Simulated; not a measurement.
The numbers below are computed, except where a source is named.
Am47+, 48 electrons, occupied as [Kr] 4d10 4f2.

Level of theory: non-relativistic Kohn-Sham, LDA (Slater exchange, Perdew-Wang correlation), spin-unpolarised, spherical densities, point nucleus; relativity is left out, which matters for an element this heavy (a radial shooting solver on a logarithmic mesh with Libxc functionals).

Energy parts (eV):
part                       energy
total                  -714508.27
kinetic                 714381.25
electron-nucleus      -1585329.58
Hartree                 166189.74
exchange-correlation     -9749.69

Orbitals (lengths in bohr, moments of r in powers of bohr; <r^-3> diverges for s and p1/2; r(max) is where P^2 peaks):
| orbital | occ. | eigenvalue (eV) | <r^4> | r(max) | <r> | <r^-3> |
|---|---|---|---|---|---|---|
| 1s | 2 | -109452.1 | 2.884e-07 | 0.01057 | 0.01592 | - |
| 2s | 2 | -20869.54 | 0.00004485 | 0.05716 | 0.06654 | - |
| 2p | 6 | -20284.60 | 0.00002773 | 0.04420 | 0.05608 | 31090 |
| 3s | 2 | -6856.253 | 0.001368 | 0.1536 | 0.1638 | - |
| 3p | 6 | -6574.217 | 0.001177 | 0.1437 | 0.1551 | 7225 |
| 3d | 10 | -6048.967 | 0.0007408 | 0.1118 | 0.1342 | 1314 |
| 4s | 2 | -3068.595 | 0.01999 | 0.3213 | 0.3274 | - |
| 4p | 6 | -2937.384 | 0.01958 | 0.3161 | 0.3233 | 2255 |
| 4d | 10 | -2698.417 | 0.01793 | 0.2995 | 0.3114 | 393.9 |
| 4f | 2 | -2391.056 | 0.01294 | 0.2432 | 0.2831 | 110.6 |

The highest occupied level is 4f at -2391.1 eV. For comparison, the ionisation energy in NIST's Atomic Spectra Database is 2410 eV (theoretical). In exact Kohn-Sham theory the highest level is minus the ionisation energy; the functional's error, spin-orbit coupling or QED terms that a run lacks, the filling of open shells and the uncertainty of a tabulated value can all part the two. Summed over all electrons, <r^2> = 2.708 bohr^2, which gives a Langevin (diamagnetic) susceptibility term of -2.15 x 10^-6 cm^3/mol. The electron density at the nucleus is 6.186e+05 e/bohr^3. The density falls to 0.001 e/bohr^3 at r = 0.90 bohr.

Beside tabulated values, note that spin-unpolarised runs miss the spin-polarisation part of the exchange energy of open shells.

The run behind this needed 0.08 s of wall time on one thread (processor not recorded).
